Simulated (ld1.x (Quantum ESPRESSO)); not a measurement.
## U: ultrasoft pseudisation with LDA (PZ), scalar-relativistic reference atom.

```json
{
 "Element": "uranium (U)",
 "Generator": "ld1.x (Quantum ESPRESSO) 7.5",
 "Type": "ultrasoft",
 "Functional": "LDA (PZ)",
 "Relativity": "scalar-relativistic",
 "Frozen core": "[Xe] 4f14 5d10",
 "Valence charge": "14",
 "Reference configuration": "5f3 6s2 6p6 6d1 7s2 7p0",
 "Partial waves": "6s (bound): rcut 2.25, rcutus 2.40 bohr; 7s (bound): rcut 2.25, rcutus 2.40 bohr; 6p (bound): rcut 2.50, rcutus 2.80 bohr; 7p (bound, empty): rcut 2.50, rcutus 2.80 bohr; 6d (bound): rcut 2.65, rcutus 3.10 bohr; 6d channel at 1.7 Ry: rcut 2.65, rcutus 3.10 bohr; 5f (bound): rcut 1.45, rcutus 1.80 bohr; 5f channel at 4.95 Ry: rcut 1.45, rcutus 1.80 bohr",
 "Local potential": "all-electron potential smoothed inside 1.70 bohr (lloc = -1)",
 "Core correction": "a·sin(br)/r model core inside 1.00 bohr",
 "Augmentation charge": "PSQ, radius 1.65 bohr"
}
```

(1) Does the potential have ghost states?

(2) Is the overlap operator S = 1 + Σ q|β⟩⟨β| positive definite (Bessel basis up to 400 Ry)?

Answers

(1) Ghost state, extra bound levels that the all-electron valence spectrum of the same l lacks: s at -219.1 eV (p, d not tested). A true bound ghost makes a file unfit for plane-wave use. The logarithmic derivative shows an extra or strongly shifted pseudo pole above the reference energy (p near 1.78 Ry).

(2) No: its lowest eigenvalue is -0.107, in the p channel, so the generalised eigenproblem breaks down once the basis is large enough.

Its largest configuration-test error is -92 meV (5f3 6s2 6p5 6d1 7s2 7p0). Test run stopped at test 8 of 9 (negative rho).

Its overlap operator is not positive definite in a basis up to 400 Ry (lowest eigenvalue p -0.11, d -0.0033), so the file is unfit for use: the generalised eigenproblem breaks down once the basis is large enough, and its test numbers describe a broken file.

Timing: the calculation behind this took 2.5 s of wall time on one thread (processor not recorded).
